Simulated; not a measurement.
Input for the program:
Input:
```yaml
crystal:
  periodic: [false, false, false]
  atoms:
    - {symbol: F, position_ang: [-0.60879721, 1.07665952, 0.03086995]}
    - {symbol: C, position_ang: [-0.00000000, 0.00000000, 0.00000000]}
    - {symbol: F, position_ang: [-0.62832655, -1.06492312, -0.04390022]}
    - {symbol: F, position_ang: [1.23712376, -0.01173641, 0.01303027]}
basis:
  gaussian:
    orbitals: pcseg-2
hamiltonian:
  xc: b3lyp
total_charge: 1
```

**Question.** Give the number of basis functions at the level B3LYP/pcseg-2.

**Answer.** 120

**Question.** Give the total energy at the level B3LYP/pcseg-2.

**Answer.** -337.3759 Eh
